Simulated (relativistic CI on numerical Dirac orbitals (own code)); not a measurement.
Calculated at this level of theory: Dirac-Coulomb-Breit CI, KLI orbitals optimised for each configuration, model QED, unscaled Slater integrals (own radial code, finite nucleus).

The strongest absorption lines from the ground level of an ion, among the configurations computed and to levels below about 2510 eV (vacuum wavelength in nm, gf): 0.64072 (0.13), 0.83745 (0.78), 1.6961 (2), 3.3138 (1.6), 4.9731 (0.037).

(1) Which ion is it?
A. Es LXIV
B. Es LXII
C. Mt LXXIV
D. Rf LXIX

## Answers

(1) A. Es LXIV has 36 electrons and the ground level 4s2 4p6 1S_0; the strongest line goes to 4s2 4p5 4d 3D°_1. The pattern of lines fixes the number of electrons, and along that sequence the line energies rise steadily with the charge (about as its square where n changes within one kind of shell, about linearly where n is kept but much faster in heavy ions where fine structure, which grows about as Z⁴, sets the gap, and irregularly where shells cross), which fixes Z. Configurations outside the model, such as inner-shell arrays, can give stronger lines. At this charge energies of transitions that change n are usually good to better than 1 %, and those within a shell (Δn = 0) to a few per cent.

LS names give the leading component of a level, which can be under half, so a name can repeat, a term be missing and a line seem to break the LS rules.

Timing: the calculation behind this took 1 s (wall time) on one thread of Intel Xeon 6975P-C (Granite Rapids). The host was shared, so the time is rough.
